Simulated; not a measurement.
Isoelectronic series with 77 electrons, each ion in its NIST ground configuration. Calculated with a radial shooting solver on a logarithmic mesh with Libxc functionals: Dirac Kohn-Sham, BLYP, spin-unpolarised, spherical densities, point nucleus; open shells fill j = l - 1/2 first. Total energies (hartree) and mean radii <r> (bohr) (* marks an orbital that is empty in some or all of the ions):

| ion | configuration | E (hartree) | 6s1/2* | 5d5/2 | 5d3/2 | 5p3/2 |
|---|---|---|---|---|---|---|
| Ir | [Xe] 4f14 5d7 6s2 | -17859.0876 | 2.919 | 1.767 | 1.685 | 1.165 |
| Pb5+ | [Xe] 4f14 5d9 | -20923.6254 | 1.946 | 1.244 | 1.208 | 0.9937 |
| Fr10+ | [Xe] 4f14 5d9 | -24303.9738 | 1.511 | 0.9934 | 0.9681 | 0.8562 |
| U15+ | [Xe] 4f14 5d9 | -28020.9172 | 1.254 | 0.8423 | 0.8209 | 0.7533 |
| Bk20+ | [Xe] 4f14 5d9 | -32102.3124 | 1.077 | 0.7365 | 0.7172 | 0.6734 |
| No25+ | [Xe] 4f14 5d9 | -36585.1581 | 0.9444 | 0.6568 | 0.6386 | 0.6093 |
| Bh30+ | [Xe] 4f14 5d9 | -41519.8874 | 0.8393 | 0.5939 | 0.5764 | 0.5565 |

Timing: 7 timed runs behind this took 0.17 to 0.18 s of wall time each (median 0.18 s), on one thread (processor not recorded).
